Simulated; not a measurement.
Consider the formal exchange of groups at the Si–Si bond: `[SiH3][SiH2][GaH2]` + `FC1=C(F)N1` → `FC1=C([SiH3])N1` + `F[SiH2][GaH2]`.

Program: an electronic-structure code. Geometries: PBE0-D4/def2-TZVP. ΔE: electronic, gas phase. CBS: MP2 limit from def2 TZ/QZ plus the TZ coupled-cluster correction, frozen cores. DFT in def2-TZVPP. B3LYP here is the variant with VWN-RPA as its local correlation; programs differ in this. HSE06 is defined as in plane-wave codes. For Ga outer-core shells are correlated without core-valence functions, which leaves a few kJ/mol of doubt a bond. Scalar relativity is left out up to krypton.

`[SiH3][SiH2][GaH2]`:

```xyz
10

Si   -1.514    0.208    0.877
Si   -0.033   -0.739   -0.670
Ga    2.073    0.418   -0.547
H    -2.842   -0.462    0.847
H    -1.705    1.653    0.577
H    -0.955    0.091    2.252
H     0.105   -2.188   -0.346
H    -0.650   -0.626   -2.023
H     3.195   -0.063    0.443
H     2.328    1.707   -1.411
```

`FC1=C(F)N1`:

Z-matrix (Å, degrees):
```
C
C 1 1.262
F 1 1.291 2 157.1
N 1 1.494 2 65.0 3 158.5
F 2 1.291 1 157.1 3 -0.1
H 4 1.025 1 108.8 2 99.1
```

`FC1=C([SiH3])N1`:

```xyz
9

F    -1.439    0.631   -2.332
C    -0.505    0.403   -1.462
C    -0.190    0.019   -0.283
Si   -0.038   -0.289    1.504
N     0.862    0.587   -1.467
H    -1.404   -0.505    2.041
H     0.793   -1.497    1.735
H     0.604    0.875    2.164
H     1.317   -0.222   -1.901
```

`F[SiH2][GaH2]`:

Cartesian coordinates in Å:
```
F -0.263 0.512 2.124
Si 0.234 0.782 0.616
Ga -0.312 -1.059 -0.854
H -0.404 2.051 0.164
H 1.704 1.018 0.674
H -1.061 -2.345 -0.356
H 0.102 -0.959 -2.368
```

```csv
level,ΔE (kJ/mol),difference from CCSD(T)/CBS
B3LYP-D4,-266.8,7.4
HSE06-D4,-242.0,32.2
ωB97X-V,-257.1,17.1
B3LYP,-270.1,4.1
r2SCAN0,-263.5,10.7
MP2/def2-SVP,-251.2,23.0
CCSD/def2-SVP,-237.4,36.8
CCSD(T)/def2-SVP,-235.4,38.8
SCS-MP2/def2-TZVPP,-284.8,-10.6
CCSD/def2-TZVPP,-269.8,4.4
CCSD(T)/CBS,-274.2,0
```

Largest T1 diagnostic among the species: 0.014.

In def2-TZVPP, CCSD(T) changes the Hartree–Fock value by +25.2 kJ/mol (the triples alone add +2.4 kJ/mol) and MP2 changes it by +7.6 kJ/mol. From PBE to PBE0 (25 % exact exchange), in def2-TZVPP and without D4, ΔE moves by −7.3 kJ/mol. The D4 term adds +3.2 kJ/mol with B3LYP and +1.8 kJ/mol with PBE0; it sums over pairs of atoms, weighted by their polarisabilities, and B3LYP, whose exchange is more repulsive, gets the larger term.

CCSD(T)/CBS has its own doubt, a few kJ/mol and more with outer-core shells, so smaller differences from it don't rank the levels.

Wall-clock times of runs on species here (6 to 10 atoms): PBE0-D4/def2-TZVPP single point (4 runs), 1.4 to 4.9 s each; CCSD(T)/def2-SVP single point (4 runs), 1.6 to 6 s each; B3LYP-D4/def2-TZVPP single point (4 runs), 1.9 to 8 s each; PBE0-D4/def2-TZVP relaxation (4 runs), 31 to 69 s each; CCSD(T)/def2-TZVPP single point (4 runs), 15 s to 2.6 min each; PBE0-D4/def2-TZVP vibrational analysis (4 runs), 40 s to 3.1 min each. They ran on 2 threads of various Arm Neoverse and Intel Xeon processors. The hosts were shared, and the program was a development build.
